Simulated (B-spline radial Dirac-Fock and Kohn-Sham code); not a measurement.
## Scattering functions of Th⁵⁹⁺

System: Th⁵⁹⁺, configuration [Ar] 3d10 4s2 4p1.

Method: Dirac-Fock orbitals of the configuration average with a finite nucleus. Computed with an atomic code on a B-spline grid. f₀ is the Fourier transform of the spherical electron density, S the Waller-Hartree incoherent function, and s = sin θ/λ. The electron scattering factor follows from the Mott-Bethe formula f_e = 0.023934 Å⁻¹·(Z − f₀)/s².

```tsv
s (Å⁻¹)	f₀	S	f_e (Å)
0	31.000	0.000	–
0.05	30.986	0.016	564.978
0.1	30.944	0.062	141.346
0.15	30.873	0.139	62.895
0.2	30.776	0.246	35.437
0.25	30.651	0.382	22.727
0.3	30.499	0.544	15.823
0.35	30.322	0.732	11.660
0.4	30.121	0.944	8.957
0.45	29.895	1.176	7.104
0.5	29.647	1.429	5.778
0.6	29.087	1.982	4.050
0.7	28.451	2.585	3.006
0.8	27.750	3.223	2.328
0.9	26.995	3.879	1.862
1	26.199	4.541	1.527
1.1	25.371	5.202	1.278
1.2	24.523	5.853	1.088
1.4	22.803	7.117	0.821
1.6	21.100	8.322	0.644
1.8	19.459	9.474	0.521
2	17.909	10.576	0.431
2.5	14.499	13.111	0.289
3	11.747	15.309	0.208
3.5	9.591	17.206	0.157
4	7.969	18.868	0.123
5	5.991	21.596	0.080
6	5.010	23.625	0.057
```

f₀ starts at the number of electrons, 31, and has fallen to half at s ≈ 2.35 Å⁻¹. The sum of ⟨r²⟩ over the electrons is 0.7665 bohr². For an ion f_e diverges as s goes to zero, because of the net charge.
